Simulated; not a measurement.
Co(CCH)(CO)4 (C₆HCoO₄) was relaxed with PBE-D4 (def2-SVP) in these states: charge -1 doublet, neutral singlet, neutral triplet. The geometries follow in no particular order.

A:

```tsv
atom	x (Å)	y (Å)	z (Å)
Co1	0.082	-0.400	-0.213
C2	-0.093	1.352	0.525
C3	-0.246	2.492	0.990
H4	-0.352	3.489	1.399
C5	1.049	-1.732	-1.045
O6	1.551	-2.593	-1.626
C7	-1.442	-1.314	0.254
O8	-2.430	-1.823	0.556
C9	1.145	-0.676	1.538
O10	2.139	-0.378	2.048
C11	-0.560	0.419	-1.797
O12	-0.844	1.164	-2.629
```

B:

```csv
atom,x (Å),y (Å),z (Å)
Co1,0.083,-0.516,-0.082
C2,-0.215,1.334,0.211
C3,-0.408,2.533,0.401
H4,-0.578,3.588,0.568
C5,0.364,-2.252,-0.356
O6,0.547,-3.378,-0.533
C7,-1.569,-0.681,0.617
O8,-2.629,-0.723,1.071
C9,1.473,-0.256,1.035
O10,2.345,-0.027,1.754
C11,0.247,-0.005,-1.802
O12,0.341,0.382,-2.884
```

C:

```xyz
12

Co   -0.168    0.457    0.098
C     0.406   -1.240   -0.688
C     0.774   -2.319   -1.172
H     1.093   -3.258   -1.600
C    -0.711    2.135    1.051
O    -0.740    2.551    2.155
C    -0.571    0.962   -1.594
O    -0.773    1.121   -2.734
C     1.492    0.632    0.712
O     2.601    0.632    1.085
C    -1.343   -0.479    1.049
O    -2.058   -1.194    1.638
```

Task: Judge from the bond lengths which geometry belongs to which state (an estimate).

Result: A is the neutral triplet (Co1–C9 2.067 Å, Co1–C5 1.844 Å, Co1–C11 1.896 Å); B is the neutral singlet (Co1–C9 1.802 Å, Co1–C5 1.780 Å, Co1–C11 1.802 Å); C is the charge -1 doublet (Co1–C9 1.778 Å, Co1–C5 2.004 Å, Co1–C11 1.778 Å).

At PBE-D4/def2-SVP the highest occupied level of the relaxed charge -1 doublet lies above zero (up to 0.71 eV). By energy differences its removal costs 1.11 eV (each at its own geometry, to the charge 0 singlet, at PBE0-D4/def2-TZVP). At PBE0-D4/def2-TZVP a singlet lies 1.19 eV below the neutral triplet.

Run times: 3 timed runs behind this (PBE-D4/def2-SVP relaxation; inputs of 12 atoms) needed 13 to 62 s of wall time each, on one NVIDIA H100 GPU, with 2 threads of AMD EPYC 7R13. Launch command: `dft run in.yaml --threads 2 --pin off --events-out ev --progress --plain --max-ram 22528MiB --backend cuda --devices 0, --max-vram 18GiB`. The hosts and some GPUs were shared with other jobs. The program was a development build.
